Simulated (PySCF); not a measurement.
Job file and geometry (Å, from PBE0-D3(BJ)/def2-SVP) of an NMR shielding run on Zr(CH2SiMe3)F3 (C[Si](C)(C)[CH2][Zr]([F])([F])[F], C4H11F3SiZr), GIAO B3LYP/pcSseg-1 Zr:def2-TZVP NMR shielding, core potentials past Kr, else non-relativistic, gas phase (PySCF 2.14.0, density-fitted response routines); density fitting, a coarse starting grid and PySCF grid level 2 are the driver's defaults:

```
$ OMP_NUM_THREADS=1 python probes_run.py task.json out

{"job": {"kind": "nmr", "xc": "B3LYP", "basis": {"default": "pcSseg-1", "Zr": "def2-TZVP"}, "pop": false}, "charge": 0, "multiplicity": 1}
Zr    -1.292634    -0.059114    -2.517813
C     -1.127067    -0.824692    -0.479024
Si     0.227828    -0.038431     0.578666
C     -0.196896     1.771190     0.929108
C      0.365284    -0.934687     2.230700
C      1.870731    -0.182440    -0.336038
H     -2.103568    -0.686299     0.023915
H     -0.936060    -1.914302    -0.546257
H      0.727398     2.361426     1.035273
H     -0.743488     1.852607     1.881667
H     -0.798945     2.240580     0.135881
H     -0.579256    -0.857622     2.791874
H      0.607950    -2.000552     2.096488
H      1.161278    -0.487597     2.849007
H      2.023473    -1.201440    -0.729722
H      1.934207     0.523340    -1.178769
H      2.718298     0.025157     0.336520
F     -0.121196     1.444970    -2.576536
F     -3.124305     0.420282    -2.709481
F     -0.750631    -1.438204    -3.716122
```

Problem. Write the output of this run.

Solution. 
```
coarse grid: 78432 points
cycle   1  E = -794.9400226297  dE = -5.050e+00  |g| = 1.374e+00  |ddm| = 5.564e+00
cycle   2  E = -794.9613445721  dE = -2.132e-02  |g| = 1.476e+00  |ddm| = 3.077e+00
cycle   3  E = -795.4306896498  dE = -4.693e-01  |g| = 2.394e-01  |ddm| = 1.848e+00
cycle   4  E = -795.4349078169  dE = -4.218e-03  |g| = 2.218e-01  |ddm| = 3.373e-01
cycle   5  E = -795.4431840039  dE = -8.276e-03  |g| = 3.951e-02  |ddm| = 1.347e-01
cycle   6  E = -795.4435218312  dE = -3.378e-04  |g| = 8.310e-03  |ddm| = 4.076e-02
cycle   7  E = -795.4435375198  dE = -1.569e-05  |g| = 3.185e-03  |ddm| = 8.869e-03
cycle   8  E = -795.4435395086  dE = -1.989e-06  |g| = 1.202e-03  |ddm| = 2.926e-03
final grid: 165072 points
cycle   9  E = -795.4434542993  dE = -1.137e-07  |g| = 2.272e-03  |ddm| = 4.291e-03
cycle  10  E = -795.4434519149  dE =  2.384e-06  |g| = 4.433e-03  |ddm| = 3.696e-03
cycle  11  E = -795.4434551791  dE = -3.264e-06  |g| = 1.861e-04  |ddm| = 2.376e-03
cycle  12  E = -795.4434551864  dE = -7.311e-09  |g| = 4.096e-05  |ddm| = 1.679e-04
cycle  13  E = -795.4434551868  dE = -3.695e-10  |g| = 1.567e-05  |ddm| = 4.838e-05
converged SCF energy = -795.4434551868

GIAO shielding tensors (ppm)
atom      isotropic    diamagn.    paramagn.     s11        s22        s33       span
  0 Zr         nan         nan         nan        nan        nan        nan        nan
  1 C      121.404     258.901    -137.497     60.126    120.146    183.940    123.814
  2 Si     336.471     881.496    -545.025    325.185    329.755    354.472     29.287
  3 C      179.326     254.551     -75.225    173.751    177.002    187.227     13.476
  4 C      175.403     253.461     -78.058    171.273    171.787    183.148     11.875
  5 C      179.207     255.419     -76.213    173.387    178.036    186.197     12.810
  6 H       29.722      32.287      -2.566     27.141     28.728     33.296      6.155
  7 H       30.035      32.390      -2.355     27.434     29.111     33.560      6.126
  8 H       31.073      31.225      -0.152     27.054     29.230     36.935      9.881
  9 H       31.268      31.217       0.051     26.979     29.399     37.428     10.449
 10 H       31.108      32.484      -1.376     27.189     28.662     37.474     10.284
 11 H       31.457      30.965       0.492     27.629     29.233     37.509      9.879
 12 H       31.409      31.006       0.403     27.481     29.187     37.557     10.076
 13 H       31.305      30.409       0.896     27.560     28.836     37.520      9.960
 14 H       31.285      32.191      -0.907     27.692     28.587     37.574      9.883
 15 H       30.728      32.480      -1.753     26.530     28.876     36.777     10.247
 16 H       31.267      31.116       0.152     27.352     28.865     37.584     10.232
 17 F       -2.100     473.714    -475.814   -212.882   -156.306    362.887    575.770
 18 F       -5.552     474.131    -479.683   -224.421   -168.347    376.111    600.532
 19 F       -6.317     474.478    -480.795   -226.630   -165.056    372.734    599.364
```

Zr is described by an effective core potential, so it has no shielding of its own here; spin–orbit effects on the atoms bonded to it, which can be large, are absent, and the values of these neighbours are rough.

Size and cost of the density-fitted run: 238 basis functions, 52 s wall time on 1 thread of an Arm Neoverse V1, shared host; peak memory 1.4 GiB.
